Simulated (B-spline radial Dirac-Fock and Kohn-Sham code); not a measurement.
**Magnetic form factor of the 5d shell of Rf³⁴⁺**

System: rutherfordium as Rf³⁴⁺, [Xe] 4f14 5d2 (predicted ground configuration).

Method: Dirac-Fock orbitals of the configuration average with a finite nucleus. Computed with a B-spline atomic structure program. ⟨j_K⟩ is the integral of the 5d radial density with the spherical Bessel function j_K(4πsr), s = sin θ/λ.

```
s (Å⁻¹)     ⟨j0⟩    ⟨j2⟩    ⟨j4⟩
      0   1.0000  0.0000  0.0000
   0.08   0.9815  0.0074  0.0000
    0.1   0.9712  0.0115  0.0000
   0.12   0.9588  0.0164  0.0001
   0.15   0.9362  0.0252  0.0002
   0.19   0.8993  0.0395  0.0006
   0.23   0.8553  0.0563  0.0012
   0.28   0.7920  0.0798  0.0025
   0.35   0.6914  0.1155  0.0057
   0.43   0.5668  0.1565  0.0119
   0.52   0.4254  0.1971  0.0226
   0.64   0.2537  0.2337  0.0429
   0.79   0.0921  0.2427  0.0747
   0.97  -0.0090  0.2036  0.1116
    1.2  -0.0227  0.1140  0.1358
   1.47   0.0260  0.0246  0.1190
```

Radial moments of the shell: ⟨r²⟩ = 0.3954, ⟨r⁴⟩ = 0.2159, ⟨r⁶⟩ = 0.1482 in powers of bohr.
